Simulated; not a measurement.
The numbers below are computed, except where a source is named.
Pb II, configuration [Xe] 4f14 5d9.75 6s2 6p1 7s0.25 (fractional occupations, a model configuration).

Code: a radial shooting solver on a logarithmic mesh with Libxc functionals. Model: Dirac Kohn-Sham, PBE, spin-unpolarised, spherical densities, finite nucleus; open shells fill j = l - 1/2 first; Fermi nuclear charge, rms radius 5.5012 fm.

Energy parts (eV):
total: -569322.64
kinetic: 662012.35
electron-nucleus: -1439624.54
Hartree: 218897.62
exchange-correlation: -10608.07

Orbitals (lengths in bohr, moments of r in powers of bohr; r(max) is where P^2 peaks):
[
 {"orbital": "1s1/2", "occ.": "2", "eigenvalue (eV)": "-87926.96", "<r^4>": "3.540e-07", "r(max)": "0.009845", "<r>": "0.01606", "small-component weight": "9.78e-02"},
 {"orbital": "2s1/2", "occ.": "2", "eigenvalue (eV)": "-15722.17", "<r^4>": "0.00005073", "r(max)": "0.05739", "<r>": "0.06692", "small-component weight": "2.26e-02"},
 {"orbital": "2p1/2", "occ.": "2", "eigenvalue (eV)": "-15105.64", "<r^4>": "0.00002987", "r(max)": "0.04198", "<r>": "0.05488", "small-component weight": "2.27e-02"},
 {"orbital": "2p3/2", "occ.": "4", "eigenvalue (eV)": "-12916.38", "<r^4>": "0.00004820", "r(max)": "0.04970", "<r>": "0.06380", "small-component weight": "1.99e-02"},
 {"orbital": "3s1/2", "occ.": "2", "eigenvalue (eV)": "-3781.029", "<r^4>": "0.001831", "r(max)": "0.1615", "<r>": "0.1740", "small-component weight": "7.59e-03"},
 {"orbital": "3p1/2", "occ.": "2", "eigenvalue (eV)": "-3501.208", "<r^4>": "0.001585", "r(max)": "0.1504", "<r>": "0.1644", "small-component weight": "7.54e-03"},
 {"orbital": "3p3/2", "occ.": "4", "eigenvalue (eV)": "-3012.757", "<r^4>": "0.002253", "r(max)": "0.1660", "<r>": "0.1807", "small-component weight": "6.75e-03"},
 {"orbital": "3d3/2", "occ.": "4", "eigenvalue (eV)": "-2550.272", "<r^4>": "0.001477", "r(max)": "0.1289", "<r>": "0.1570", "small-component weight": "6.63e-03"},
 {"orbital": "3d5/2", "occ.": "6", "eigenvalue (eV)": "-2446.314", "<r^4>": "0.001640", "r(max)": "0.1331", "<r>": "0.1619", "small-component weight": "6.42e-03"},
 {"orbital": "4s1/2", "occ.": "2", "eigenvalue (eV)": "-863.3674", "<r^4>": "0.04011", "r(max)": "0.3629", "<r>": "0.3842", "small-component weight": "2.61e-03"},
 {"orbital": "4p1/2", "occ.": "2", "eigenvalue (eV)": "-741.9524", "<r^4>": "0.04229", "r(max)": "0.3603", "<r>": "0.3853", "small-component weight": "2.52e-03"},
 {"orbital": "4p3/2", "occ.": "4", "eigenvalue (eV)": "-622.3926", "<r^4>": "0.05919", "r(max)": "0.3919", "<r>": "0.4198", "small-component weight": "2.21e-03"},
 {"orbital": "4d3/2", "occ.": "4", "eigenvalue (eV)": "-424.0051", "<r^4>": "0.06834", "r(max)": "0.3832", "<r>": "0.4246", "small-component weight": "2.01e-03"},
 {"orbital": "4d5/2", "occ.": "6", "eigenvalue (eV)": "-401.6865", "<r^4>": "0.07552", "r(max)": "0.3928", "<r>": "0.4356", "small-component weight": "1.93e-03"},
 {"orbital": "4f5/2", "occ.": "6", "eigenvalue (eV)": "-144.9018", "<r^4>": "0.1159", "r(max)": "0.3477", "<r>": "0.4508", "small-component weight": "1.57e-03"},
 {"orbital": "4f7/2", "occ.": "8", "eigenvalue (eV)": "-139.8701", "<r^4>": "0.1225", "r(max)": "0.3521", "<r>": "0.4571", "small-component weight": "1.54e-03"},
 {"orbital": "5s1/2", "occ.": "2", "eigenvalue (eV)": "-153.1557", "<r^4>": "0.9619", "r(max)": "0.7900", "<r>": "0.8542", "small-component weight": "7.03e-04"},
 {"orbital": "5p1/2", "occ.": "2", "eigenvalue (eV)": "-111.6733", "<r^4>": "1.304", "r(max)": "0.8281", "<r>": "0.9122", "small-component weight": "6.16e-04"},
 {"orbital": "5p3/2", "occ.": "4", "eigenvalue (eV)": "-89.2901", "<r^4>": "1.926", "r(max)": "0.9050", "<r>": "1.004", "small-component weight": "5.19e-04"},
 {"orbital": "5d3/2", "occ.": "4", "eigenvalue (eV)": "-31.9634", "<r^4>": "5.920", "r(max)": "1.052", "<r>": "1.267", "small-component weight": "3.29e-04"},
 {"orbital": "5d5/2", "occ.": "5.75", "eigenvalue (eV)": "-29.3398", "<r^4>": "6.913", "r(max)": "1.084", "<r>": "1.313", "small-component weight": "3.08e-04"},
 {"orbital": "6s1/2", "occ.": "2", "eigenvalue (eV)": "-20.1964", "<r^4>": "47.30", "r(max)": "1.934", "<r>": "2.223", "small-component weight": "1.09e-04"},
 {"orbital": "6p1/2", "occ.": "1", "eigenvalue (eV)": "-12.0394", "<r^4>": "114.1", "r(max)": "2.282", "<r>": "2.719", "small-component weight": "7.05e-05"},
 {"orbital": "6p3/2", "occ.": "0", "eigenvalue (eV)": "-10.0806", "<r^4>": "182.2", "r(max)": "2.563", "<r>": "3.058", "small-component weight": "5.52e-05"},
 {"orbital": "7s1/2", "occ.": "0.25", "eigenvalue (eV)": "-4.9078", "<r^4>": "2145", "r(max)": "5.277", "<r>": "5.864", "small-component weight": "1.74e-05"}
]

The highest occupied level is 7s1/2 at -4.908 eV. The configuration is held as typed, so some empty levels lie below it. The electron density at the nucleus is 2.736e+06 e/bohr^3. Summed over all electrons, <r^2> = 63.92 bohr^2, which gives a Langevin (diamagnetic) susceptibility term of -50.6 x 10^-6 cm^3/mol.

Run time: the run behind this took 0.19 s on one thread (processor not recorded).
